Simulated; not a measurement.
`CB(O)OCF` + `NC[SiH](N)F` → `CB(O)CN` + `N[SiH](F)OCF`  (redistribution)

Program: an electronic-structure code. Geometries: PBE0-D4/def2-TZVP. ΔE: electronic, gas phase. CCSD(T)/CBS adds triple-zeta CCSD(T) − MP2 to the extrapolated MP2 energy (def2 sets, frozen cores). Functionals use def2-TZVPP. Each species was taken in one conformer, which may not be the lowest.

| level | ΔE (kcal/mol) |
| --- | --- |
| PBE-D4 | 6.4 |
| r2SCAN-D4 | 5.0 |
| ωB97X-V | 5.2 |
| ωB97M-V | 5.3 |
| PBE | 6.1 |
| MP2/def2-TZVPP | 4.8 |
| HF/CBS(def2) | 3.0 |
| CCSD/CBS(def2) | 4.2 |

(1) What does CCSD(T)/CBS give? (Best estimate.)

Largest T1 diagnostic among the species: 0.012.

Results:

(1) The calculation gave: +4.6 kcal/mol. The listed levels differ from it by 1.8, 0.4, 0.6, 0.7, 1.5, 0.2, -1.6, -0.4 kcal/mol.

In def2-TZVPP, CCSD(T) changes the Hartree–Fock value by +1.6 kcal/mol (the triples alone add +0.4 kcal/mol) and MP2 changes it by +1.4 kcal/mol.

CCSD(T)/CBS has its own doubt, a few kJ/mol and more with outer-core shells, so smaller differences from it don't rank the levels.

Wall times of runs on species here (11 to 13 atoms): PBE-D4/def2-TZVPP single point (4 runs), 1.8 to 3.3 s each; PBE0-D4/def2-TZVP vibrational analysis (2 runs), 3.4 to 3.7 min each. They ran on 4 threads of various Arm Neoverse and Intel Xeon processors (where recorded). Some hosts were shared, so the times are rough. The program was a development build.
